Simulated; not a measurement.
Values are calculated unless marked as measured or tabulated.
Spin polarisation of the 6d5 shell in Hs+. Start: [Rn] 5f14 6d(up 2.5, down 2.5) 7s2; electrons of 6d are moved from spin down to spin up, other shells keep equal spins. Code: a radial shooting solver on a logarithmic mesh with Libxc functionals. Model: scalar-relativistic Kohn-Sham, BLYP, spin-polarised, spherical densities, finite nucleus; Fermi nuclear charge, rms radius of each element as measured or else 0.836 A^(1/3) + 0.57 fm.

moment (Bohr magnetons),E - E(0) (eV),e(6d up) (eV),e(6d down) (eV),7s down minus up (eV),5f down minus up (eV)
0,0.000,-13.984,-13.984,0.000,0.000
1,-0.131,-14.231,-13.709,0.393,0.111
2,-0.521,-14.448,-13.410,0.778,0.221
3,-1.166,-14.632,-13.093,1.149,0.331
4,-2.055,-14.780,-12.761,1.500,0.439
5,-3.179,-14.893,-12.418,1.828,0.546

At moment 5 the spin-polarisation energy is -3.179 eV and the 6d exchange splitting 2.475 eV, that is 0.495 eV per Bohr magneton; E = -I m^2/4 would give I = 0.509 eV.

Cost: 6 timed runs behind this needed 0.36 to 0.41 s of wall time each (median 0.39 s), on one thread (processor not recorded).
